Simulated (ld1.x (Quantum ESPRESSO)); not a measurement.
**LDA (PZ) TM dataset for Ce, fully relativistic all-electron reference.**

ld1.x (Quantum ESPRESSO) 7.5 was run on this input:

```
&input
   title='Ce', zed=58., rel=2, dft='PZ', iswitch=3,
   config='[Xe] 4f1 5d1 6s1 6p1', rel_dist='average',
   nld=7, rlderiv=2.35, eminld=-10.0, emaxld=5.0, deld=0.04
 /
 &inputp
   pseudotype=2, tm=.true., lloc=1,
   nlcc=.true., new_core_ps=.true., rcore=0.90,
   file_pseudopw='Ce.UPF', file_wfcaegen='ae.wfc', file_wfcncgen='nc.wfc', file_beta='beta', file_chi='chi'
 /
4
5S  1  0   2.00   0.00  2.15  2.15  0.0
4D  3  2  10.00   0.00  0.90  0.90  0.0
4F  4  3   1.00   0.00  0.90  0.90  0.0
5P  2  1   6.00   0.00  1.90  1.90  0.0
 &test
   configts(1)='4d10 4f1 5s2 5p6 5d1 6s1 6p1'
 /
```

Command:

```bash
ld1.x < Ce.in > Ce.out
```

Resulting log (shortened: banner, matrices, multipoles, cross overlaps and the repeated all-electron block are left out):

```
[... start of the log left out ...]

       Warning: n=3, l=1 expected 1 nodes, found 0
       Setting wfc to zero for this iteration
       (This warning will only be printed once per wavefunction)

     ------------------- End of pseudopotential generation -------------------

     Computing logarithmic derivative in   2.35921

       Warning: n=3, l=2 expected 0 nodes, found 1
       Setting wfc to zero for this iteration
       (This warning will only be printed once per wavefunction)

       Warning: n=1, l=0 expected 0 nodes, found 1
       Setting wfc to zero for this iteration
       (This warning will only be printed once per wavefunction)

       Warning: n=2, l=1 expected 0 nodes, found 1
       Setting wfc to zero for this iteration
       (This warning will only be printed once per wavefunction)

     [... 2 repeated lines left out ...]
       (This warning will only be printed once per wavefunction)

     [... 2 repeated lines left out ...]
       (This warning will only be printed once per wavefunction)

     [... 2 repeated lines left out ...]
       (This warning will only be printed once per wavefunction)

 %%%%%%%%%%%%%%%%%%%%%%%%%%%%%%%%%%%%%%%%%%%%%%%%%%%%%%%%%%%%%%%%%%%%%%%%%%%%%%
     Error in routine run_pseudo (1):
     Errors in PS-KS equation
 %%%%%%%%%%%%%%%%%%%%%%%%%%%%%%%%%%%%%%%%%%%%%%%%%%%%%%%%%%%%%%%%%%%%%%%%%%%%%%

     stopping ...
```

The run stopped because the pseudo-atom solver did not find the valence states with the expected number of nodes, which is the usual sign of a ghost state.

The run took about 3.8 s on one core of a shared server CPU.
